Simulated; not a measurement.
Results of a calculation; reference values are marked as such.
Ionisation ladder of radon, from Rn I to Rn V. Each ion is in the ground configuration listed by NIST, and IE = E(next ion) - E(this ion). Code: a radial shooting solver on a logarithmic mesh with Libxc functionals. Model: scalar-relativistic Kohn-Sham, LDA (Slater exchange, Perdew-Wang correlation), spin-polarised, spherical densities, finite nucleus; open shells are filled with parallel spins first (spin-orbit coupling, left out, can overturn this in heavy ions); Fermi nuclear charge, rms radius 5.6915 fm.

species,configuration,E (hartree),"IE, Delta-SCF (eV)",-e(HOMO) (eV),HOMO,<r> HOMO (bohr),"IE, NIST (eV)",kind,error (eV)
Rn I,[Rn],-23535.1880,11.810,7.893,6p,2.48,10.749,exp.,+1.061
Rn II,[Hg] 6p5,-23534.7540,20.142,15.873,6p down,2.35,19.0,theory,+1.152
Rn III,[Hg] 6p4,-23534.0138,29.025,24.524,6p down,2.25,29,semi-emp.,-0.375
Rn IV,[Hg] 6p3,-23532.9472,40.726,35.754,6p up,2.15,37,theory,+3.826
Rn V,[Hg] 6p2,-23531.4505,50.954,45.808,6p up,2.08,53,theory,-1.946

Reference values: NIST Atomic Spectra Database (exp. = measured, semi-emp. = semi-empirical, theory = theoretical value adopted there). Errors are taken from the NIST values before rounding. The ionisation energy per charge of the ion left behind rises most, in proportion, at Rn IV ([Hg] 6p3), from 9.675 to 10.182 eV. Open shells are spherical and high-spin; term and fine-structure splittings are not resolved. Spin-orbit splitting is averaged out at the scalar-relativistic level.

Time and hardware: 6 timed runs behind this needed 0.3 to 3.8 s of wall time each (median 0.32 s), on one thread (processor not recorded).
